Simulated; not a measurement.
Md2+, configuration [Hg] 5f13 6p5 6f1 (not the ground configuration).

Calculated with a radial shooting solver on a logarithmic mesh with Libxc functionals: Dirac Kohn-Sham, LDA (Slater exchange, Perdew-Wang correlation), spin-unpolarised, spherical densities, point nucleus; open shells fill j = l - 1/2 first.

Energy parts (hartree):
part                       energy
total                 -35838.5462
kinetic                46840.1149
electron-nucleus      -95228.4465
Hartree                13104.2435
exchange-correlation    -554.4582

Orbitals (lengths in bohr, moments of r in powers of bohr):
orbital  occ.  eigenvalue (hartree)       <r^4>
1s1/2       2             -5371.271   1.163e-07
2s1/2       2             -1041.249  0.00001499
2p1/2       2             -1006.529   8.322e-06
2p3/2       4             -780.0150  0.00001882
3s1/2       2             -270.8672   0.0005339
3p1/2       2             -255.1868   0.0004452
3p3/2       4             -201.7214   0.0008040
3d3/2       4             -178.0237   0.0004960
3d5/2       6             -167.8488   0.0005827
4s1/2       2             -73.09833     0.01037
4p1/2       2             -65.87098     0.01033
4p3/2       4             -51.28245     0.01742
4d3/2       4             -40.15272     0.01730
4d5/2       6             -37.58397     0.01982
4f5/2       6             -22.90047     0.01818
4f7/2       8             -22.18249     0.01939
5s1/2       2             -17.48243      0.1668
5p1/2       2             -14.48896      0.1923
5p3/2       4             -10.65587      0.3308
5d3/2       4              -6.35316      0.5057
5d5/2       6              -5.79094      0.5927
6s1/2       2              -3.12184       4.026
6p1/2       2              -2.22619       6.345
6p3/2       3              -1.62611       12.91
5f5/2       6              -1.08204       3.628
5f7/2       7              -1.00140       4.265
6f5/2       1              -0.22999        2036
6f7/2       0              -0.22875        2092

The highest occupied level is 6f5/2 at -6.258 eV. Summed over all electrons, <r^2> = 84.33 bohr^2, which gives a Langevin (diamagnetic) susceptibility term of -66.8 x 10^-6 cm^3/mol. The density falls to 0.001 e/bohr^3 at r = 3.92 bohr.

Timing: the run behind this took 0.27 s on one thread (processor not recorded).
